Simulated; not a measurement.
Results of a calculation; reference values are marked as such.
Species: Lr82+. Configuration: [Ar] 3d3.

Level of theory: Dirac Kohn-Sham, BLYP, spin-unpolarised, spherical densities, finite nucleus; open shells fill j = l - 1/2 first; Fermi nuclear charge, rms radius 5.95 fm (estimated from 0.836 A^(1/3) + 0.57 fm) (a radial shooting solver on a logarithmic mesh with Libxc functionals).

Energy parts (hartree):
total: -29398.1250
kinetic: 40873.6914
electron-nucleus: -72840.1528
Hartree: 2888.3141
exchange-correlation: -319.9777

Orbitals (lengths in bohr, moments of r in powers of bohr; <r^-3> diverges for s and p1/2):
\begin{tabular}{lrrrrrr}
orbital & occ. & eigenvalue (hartree) & <r^-3> & <r^4> & <1/r> & small-component weight \\ \hline
1s1/2 & 2 & -5899.901 & - & 1.046e-07 & 152.6 & 1.67e-01 \\
2s1/2 & 2 & -1361.089 & - & 0.00001295 & 39.95 & 4.06e-02 \\
2p1/2 & 2 & -1330.387 & - & 7.054e-06 & 40.05 & 4.09e-02 \\
2p3/2 & 4 & -1076.497 & 54520 & 0.00001642 & 26.19 & 3.29e-02 \\
3s1/2 & 2 & -522.2905 & - & 0.0003935 & 15.00 & 1.54e-02 \\
3p1/2 & 2 & -509.8124 & - & 0.0003175 & 14.95 & 1.53e-02 \\
3p3/2 & 4 & -443.0428 & 16050 & 0.0005558 & 11.17 & 1.31e-02 \\
3d3/2 & 3 & -426.2623 & 2937 & 0.0003185 & 11.02 & 1.29e-02 \\
3d5/2 & 0 & -413.0616 & 2103 & 0.0003703 & 10.36 & 1.24e-02 \\
\end{tabular}

The highest occupied level is 3d3/2 at -11599.2 eV. The electron density at the nucleus is 1.559e+07 e/bohr^3. For comparison, the ionisation energy in NIST's Atomic Spectra Database is 11680 eV (theoretical). In exact Kohn-Sham theory the highest level is minus the ionisation energy, but local and semilocal functionals leave it too shallow, through self-interaction and a potential that decays too fast; potentials with the right tail come closer.

Beside tabulated values, note that spin-unpolarised runs miss the spin-polarisation part of the exchange energy of open shells.

The calculation behind this took 0.07 s (wall time) on one thread (processor not recorded).
